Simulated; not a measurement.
Kinetic energies: the exact non-interacting value of the Kohn-Sham orbitals and orbital-free approximations, as 100 (|E| - |E exact|)/|E exact|, negative where the magnitude is too small. Species: Xe26+ [Ar] 3d10; Zn [Ar] 3d10 4s2; Sn3+ [Kr] 4d10 5s1; Ne [Ne]; Ra2+ [Rn]. Method: non-relativistic Kohn-Sham, r2SCAN, spin-polarised, spherical densities, point nucleus; meta-GGA in the generalised Kohn-Sham scheme; computed with a radial shooting solver on a logarithmic mesh with Libxc functionals. Every spin shell is full or empty, so the densities are truly spherical. Functionals are evaluated on that one density, not self-consistently.

functional         Xe26+       Zn     Sn3+       Ne     Ra2+
exact (hartree)  6906.73  1778.17  6021.27  128.640  23093.5
Thomas-Fermi       -5.22    -6.33    -5.28    -8.48    -4.46
TF + vW           +37.56   +43.05   +36.32   +61.82   +29.84
TF + vW/9          -0.47    -0.85    -0.66    -0.67    -0.64
TF + vW/5          +3.34    +3.54    +3.04    +5.58    +2.40
LC94               +0.25    -0.08    +0.09    -0.10    +0.05
APBEK              +0.30    +0.01    +0.14    +0.04    +0.07
revAPBEK           +0.49    +0.25    +0.32    +0.51    +0.20
Perdew 92          -0.46    -0.83    -0.65    -0.66    -0.64
Thakkar            -0.37    -0.53    -0.55    -0.14    -0.78
Pearson            -0.81    -1.27    -0.90    -2.48    -0.79
LKT               +20.23   +23.38   +19.23   +36.69   +15.38
PG1               +16.06   +18.52   +15.12   +30.17   +11.98
Ernzerhof          -0.10    -0.46    -0.38    +0.23    -0.45

Run times: 5 timed runs behind this took 0.21 to 0.51 s of wall time each (median 0.34 s), on one thread (processor not recorded).
